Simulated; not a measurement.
CH2S, SMILES `C=S` (charge 0, multiplicity 1).

Z-matrix (Å, degrees):
```
C
H 1 1.0888
H 1 1.0888 2 115.51
S 1 1.6055 2 122.25 3 -180.00
```
Charge 0, spin multiplicity 1.

Frozen-core energies in cc-pVDZ from the program at a geometry from B3LYP-D3(BJ)/def2-TZVP; the HF reference has <S^2> = 0.00 and the T1 diagnostic is 0.017.

| level | energy (Ha) |
|---|---|
| HF | -436.52918 |
| MP2 | -436.79521 |
| CCSD | -436.82137 |
| CCSD(T) | -436.83227 |

Question: Estimate the energies of CCSDT, CCSDT(Q) and CCSDTQ, and give each level's difference from CCSDTQ.

Answer: 
| level | energy (Ha) | difference from CCSDTQ (mHa) |
|---|---|---|
| MP2 | -436.79521 | 38.51 |
| CCSD | -436.82137 | 12.35 |
| CCSD(T) | -436.83227 | 1.45 |
| CCSDT | -436.83288 | 0.84 |
| CCSDT(Q) | -436.83378 | -0.06 |
| CCSDTQ | -436.83372 | 0.00 |
